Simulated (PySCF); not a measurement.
## Two-component Hartree-Fock for No⁵⁷⁺ (nobelium, charge +57)

Start: [Kr] 4d9; 4d3/2 filled at m_j = -1/2, +1/2, +3/2; 4d5/2 filled at m_j = -5/2, -3/2, -1/2, +1/2, +3/2, +5/2. Calculated with PySCF 2.14 in an even-tempered Gaussian basis (16 s from 9.6 bohr⁻², ratio 2.8; 14 p from 12 bohr⁻², ratio 2.8; 9 d from 12 bohr⁻², ratio 2.8; 3 f from 53 bohr⁻², ratio 3): generalised Hartree-Fock with the X2C-1e Hamiltonian and a Gaussian nucleus; one run each with spin-orbit coupling (SO) screened by Boettger's factors, then bare. This is a chosen level, not necessarily the ground level.

| spinor shell | electrons | ε, screened SO (eV) | ε, bare SO (eV) | weight of nominal j (bare SO) | rms radius, bare SO (bohr) |
| --- | --- | --- | --- | --- | --- |
| 1s1/2 | 2 | -153171.2 | -153163.3 | 1.000 | 0.0129 |
| 2s1/2 | 2 | -32479.3 | -32476.8 | 1.000 | 0.0526 |
| 2p1/2 | 2 | -31514.7 | -31657.2 | 1.000 | 0.0433 |
| 2p3/2 | 4 | -25042.8 | -25013.4 | 1.000 | 0.0545 |
| 3s1/2 | 2 | -10761.4 | -10760.7 | 1.000 | 0.134 |
| 3p1/2 | 2 | -10325.2 | -10358.6 | 1.000 | 0.126 |
| 3p3/2 | 4 | -8746.4 | -8739.1 | 1.000 | 0.147 |
| 3d3/2 | 4 | -8098.0 | -8119.0 | 1.000 | 0.126 |
| 3d5/2 | 6 | -7799.9 | -7787.4 | 1.000 | 0.132 |
| 4s1/2 | 2 | -4812.1 | -4811.9 | 1.000 | 0.277 |
| 4p1/2 | 2 | -4612.6 | -4623.5 | 1.000 | 0.272 |
| 4p3/2 | 4 | -4095.9 | -4093.5 | 1.000 | 0.311 |
| 4d3/2 | 3 | -3808.9 | -3815.8 | 1.000 | 0.291 |
| 4d5/2 | 6 | -3710.7 | -3706.6 | 1.000 | 0.302 |

```tsv
quantity	screened SO	bare SO
E (hartree)	-34264.31026	-34273.23912
M_J	3/2	3/2
⟨J²⟩	3.750	3.750
⟨L²⟩	6.389	6.410
⟨S²⟩	1.138	1.160
```

Each row is a mean over spinors that exchange with the open shell spreads, by up to 19.733 eV (4p1/2).

Breit and QED terms are absent; they matter most for the inner s and p1/2 levels.

Densities and radii are taken from the X2C orbitals without a picture-change correction, which distorts them close to the nucleus.
